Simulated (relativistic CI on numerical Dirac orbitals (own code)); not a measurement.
Inner-shell lines of Re⁴⁴⁺

These numbers are calculated, not measured: Dirac-Coulomb-Breit CI, KLI orbitals optimised for each configuration, QED by a radiative potential, valence Slater integrals scaled by 0.85 (own radial code, finite nucleus).

Configuration list (outside the closed core 1s2 2p6 3s2 3p6 3d10): 2s2 4s2 4p, 2s 4s2 4p2, 2s 4s2 4p 5p, 2s2 4s 4p2, 2s 4s 4p3, 2s 4s 4p2 5p. Levels of other configurations are missing.

The table holds the strongest lines. The upper levels have an inner-shell vacancy. Auger decay, open to those above the ionisation limit, is not computed, and radiative decays to configurations outside the model are missing too. Absolute energies can be off by a few tenths of a per cent, and at this charge the scaling can make term splittings too narrow, so close lines can change order. LS names give the leading component, which can be well under half, for lower levels too. Brackets number the levels in order of energy.

```csv
λ (Å),Upper,Lower,A (s⁻¹),gA (s⁻¹)
0.999679,2s 4s 4p3 4P°_5/2 [16],2s2 4s 4p2 2D_5/2 [5],6.37e+13,3.82e+14
0.999678,2s 4s2 4p2 4P_3/2 [12],2s2 4s2 4p 2P°_3/2 [3],5.94e+13,2.38e+14
0.99957,2s 4s2 4p2 2P_1/2 [13],2s2 4s2 4p 2P°_3/2 [3],1.11e+14,2.21e+14
0.999398,2s 4s2 4p2 4P_1/2 [11],2s2 4s2 4p 2P°_1/2 [1],1.65e+14,3.29e+14
0.999343,2s 4s2 4p2 2D_5/2 [14],2s2 4s2 4p 2P°_3/2 [3],1.06e+14,6.39e+14
0.999321,2s 4s 4p3 2P°_1/2 [19],2s2 4s 4p2 2D_3/2 [6],1.35e+14,2.70e+14
0.999255,2s 4s 4p3 2P°_3/2 [17],2s2 4s 4p2 2D_5/2 [5],1.29e+14,5.15e+14
0.999244,2s 4s2 4p2 2D_3/2 [15],2s2 4s2 4p 2P°_3/2 [3],5.57e+13,2.23e+14
0.999136,2s 4s 4p3 2P°_3/2 [21],2s2 4s 4p2 2D_3/2 [6],8.81e+13,3.52e+14
0.99895,2s 4s 4p3 4P°_5/2 [16],2s2 4s 4p2 4P_3/2 [4],7.90e+13,4.74e+14
0.991113,2s 4s 4p3 2P°_3/2 [17],2s2 4s 4p2 4P_1/2 [2],1.55e+14,6.21e+14
0.991106,2s 4s2 4p2 2P_1/2 [13],2s2 4s2 4p 2P°_1/2 [1],1.64e+14,3.28e+14
0.991071,2s 4s 4p3 6S°_5/2 [23],2s2 4s 4p2 4P_3/2 [4],4.75e+13,2.85e+14
0.991008,2s 4s 4p3 4D°_7/2 [25],2s2 4s 4p2 2D_5/2 [5],5.18e+13,4.14e+14
0.990868,2s 4s2 4p2 4P_5/2 [18],2s2 4s2 4p 2P°_3/2 [3],4.44e+13,2.66e+14
0.990785,2s 4s2 4p2 2D_3/2 [15],2s2 4s2 4p 2P°_1/2 [1],1.55e+14,6.21e+14
0.990764,2s 4s 4p3 2S°_1/2 [29],2s2 4s 4p2 2D_3/2 [6],1.14e+14,2.29e+14
0.99074,2s 4s2 4p2 2P_3/2 [20],2s2 4s2 4p 2P°_3/2 [3],2.38e+14,9.53e+14
0.990674,2s 4s 4p3 4S°_3/2 [24],2s2 4s 4p2 4P_3/2 [4],1.82e+14,7.27e+14
0.990622,2s 4s 4p3 2D°_3/2 [30],2s2 4s 4p2 2D_3/2 [6],9.67e+13,3.87e+14
0.990605,2s 4s 4p3 2D°_5/2 [26],2s2 4s 4p2 2D_5/2 [5],1.77e+14,1.06e+15
0.990167,2s 4s 4p3 2P°_1/2 [19],2s2 4s 4p2 4P_1/2 [2],1.47e+14,2.94e+14
0.990116,2s 4s2 4p2 2S_1/2 [22],2s2 4s2 4p 2P°_3/2 [3],1.22e+14,2.44e+14
0.989857,2s 4s 4p3 4P°_3/2 [28],2s2 4s 4p2 2D_5/2 [5],5.77e+13,2.31e+14
0.989613,2s 4s 4p3 2D°_3/2 [30],2s2 4s 4p2 2D_5/2 [5],6.70e+13,2.68e+14
0.929075,2s 4s 4p2 5p 4D°_7/2 [67],2s2 4s 4p2 2D_5/2 [5],4.38e+13,3.51e+14
0.928957,2s 4s 4p2 5p 6D°_5/2 [64],2s2 4s 4p2 4P_3/2 [4],3.99e+13,2.39e+14
0.92883,2s 4s 4p2 5p 2F°_5/2 [75],2s2 4s 4p2 2D_3/2 [6],4.28e+13,2.57e+14
0.928543,2s 4s2 4p 5p 2D_5/2 [49],2s2 4s2 4p 2P°_3/2 [3],4.61e+13,2.77e+14
0.925468,2s 4s 4p2 5p 4D°_5/2 [80],2s2 4s 4p2 4P_3/2 [4],5.81e+13,3.49e+14
0.92546,2s 4s 4p2 5p 4D°_7/2 [87],2s2 4s 4p2 2D_5/2 [5],5.39e+13,4.31e+14
0.925446,2s 4s 4p2 5p 2D°_5/2 [94],2s2 4s 4p2 2D_3/2 [6],3.83e+13,2.30e+14
0.925366,2s 4s 4p2 5p 2P°_3/2 [88],2s2 4s 4p2 2D_5/2 [5],6.57e+13,2.63e+14
0.925316,2s 4s2 4p 5p 2D_3/2 [44],2s2 4s2 4p 2P°_1/2 [1],7.19e+13,2.88e+14
0.925217,2s 4s2 4p 5p 2D_5/2 [59],2s2 4s2 4p 2P°_3/2 [3],6.73e+13,4.04e+14
```

Timing: the run behind this took 0.49 s on one thread (processor not recorded).
